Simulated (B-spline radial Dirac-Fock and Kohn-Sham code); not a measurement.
**Magnetic form factor of the 5f shell of Md⁺**

System: mendelevium as Md⁺, [Rn] 5f11 6d2 7s1 (not the ground configuration).

Input of the calculation (task.json; shells as n, l, electrons):

```json
{"items": [{
  "Z": 101,
  "q": 1,
  "cfg": [[1, 0, 2], [2, 0, 2], [2, 1, 6], [3, 0, 2], [3, 1, 6], [3, 2, 10], [4, 0, 2], [4, 1, 6], [4, 2, 10], [4, 3, 14], [5, 0, 2], [5, 1, 6], [5, 2, 10], [5, 3, 11], [6, 0, 2], [6, 1, 6], [6, 2, 2], [7, 0, 1]],
  "A": 258,
  "rrms": 5.8921,
  "do": ["scatter"],
  "s": [0.0, 0.05, 0.1, 0.15, 0.2, 0.25, 0.3, 0.35, 0.4, 0.45, 0.5, 0.6, 0.7, 0.8, 0.9, 1.0, 1.1, 1.2, 1.4, 1.6, 1.8, 2.0, 2.5, 3.0, 3.5, 4.0, 5.0, 6.0],
  "pz": [0, 0.1, 0.15, 0.21, 0.31, 0.46, 0.67, 0.97, 1.4, 2.1, 3.0, 4.4, 6.5, 9.5, 14.0, 20.0, 30.0, 43.0, 63.0, 93.0, 140.0],
  "hv_scatter": [1000, 2000, 5000, 20000, 30000, 100000, 200000, 1000000]
}]}
```

Command: `python xray_run.py task.json out`

Model: Dirac-Fock densities. Program: a radial atomic solver. ⟨j_K⟩ is the integral of the 5f radial density with the spherical Bessel function j_K(4πsr), s = sin θ/λ.

```
s (Å⁻¹)     ⟨j0⟩     ⟨j2⟩    ⟨j4⟩    ⟨j6⟩
      0   1.0000   0.0000  0.0000  0.0000
   0.05   0.9781   0.0087  0.0000  0.0000
    0.1   0.9156   0.0330  0.0005  0.0000
   0.15   0.8213   0.0680  0.0025  0.0001
    0.2   0.7071   0.1074  0.0068  0.0003
   0.25   0.5850   0.1452  0.0140  0.0011
    0.3   0.4650   0.1770  0.0240  0.0025
   0.35   0.3544   0.2001  0.0362  0.0048
    0.4   0.2578   0.2136  0.0496  0.0083
   0.45   0.1772   0.2178  0.0632  0.0127
    0.5   0.1127   0.2139  0.0761  0.0180
    0.6   0.0274   0.1881  0.0968  0.0302
    0.7  -0.0124   0.1494  0.1083  0.0430
    0.8  -0.0230   0.1083  0.1104  0.0542
    0.9  -0.0178   0.0714  0.1047  0.0626
      1  -0.0060   0.0418  0.0936  0.0675
    1.1   0.0066   0.0205  0.0795  0.0690
    1.2   0.0170   0.0066  0.0643  0.0675
    1.4   0.0281  -0.0044  0.0364  0.0579
    1.6   0.0279  -0.0025  0.0163  0.0440
```

Radial moments of the shell: ⟨r²⟩ = 1.206, ⟨r⁴⟩ = 2.858, ⟨r⁶⟩ = 12.88 in powers of bohr.
